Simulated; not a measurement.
Results of a calculation; reference values are marked as such.
Nb3+, 38 electrons, occupied as [Kr] 4d2 (the NIST ground configuration).

Code: a radial shooting solver on a logarithmic mesh with Libxc functionals. Model: Dirac Kohn-Sham, Wu-Cohen GGA, spin-unpolarised, spherical densities, finite nucleus; open shells fill j = l - 1/2 first; Fermi nuclear charge, rms radius 4.324 fm.

Energy parts (eV):
total: -103887.475
kinetic: 107538.653
electron-nucleus: -249737.023
Hartree: 41505.266
exchange-correlation: -3194.371

Orbitals (lengths in bohr, moments of r in powers of bohr; <r^-3> diverges for s and p1/2; r(90%) holds 90 % of the orbital's charge):
orbital	occ.	eigenvalue (eV)	<r^4>	r(90%)	<r^-3>	<1/r>
1s1/2	2	-18827.37	7.993e-06	0.0647	-	42.39
2s1/2	2	-2660.019	0.001492	0.244	-	9.623
2p1/2	2	-2444.380	0.0009952	0.220	-	9.601
2p3/2	4	-2348.590	0.001108	0.226	2211	9.164
3s1/2	2	-469.6465	0.07891	0.656	-	3.274
3p1/2	2	-388.4138	0.08264	0.665	-	3.172
3p3/2	4	-372.8895	0.09052	0.680	362.8	3.067
3d3/2	4	-229.2333	0.09841	0.691	52.21	2.872
3d5/2	6	-226.3425	0.1014	0.697	49.89	2.845
4s1/2	2	-88.8284	3.326	1.67	-	1.190
4p1/2	2	-66.0482	5.016	1.85	-	1.074
4p3/2	4	-63.8416	5.473	1.89	51.74	1.045
4d3/2	2	-30.6595	20.05	2.62	4.365	0.7709
4d5/2	0	-30.4239	20.58	2.64	4.164	0.7650
5s1/2	0	-25.3540	110.9	4.01	-	0.4665
5p1/2	0	-19.9140	193.5	4.61	-	0.4044
5p3/2	0	-19.5564	206.1	4.68	8.446	0.3970

The highest occupied level is 4d3/2 at -30.660 eV. The electron density at the nucleus is 8.243e+04 e/bohr^3. Summed over all electrons, <r^2> = 25.15 bohr^2, which gives a Langevin (diamagnetic) susceptibility term of -19.9 x 10^-6 cm^3/mol. The density falls to 0.001 e/bohr^3 at r = 3.29 bohr.

Timing: the run behind this needed 0.11 s (wall time) on one thread (processor not recorded).
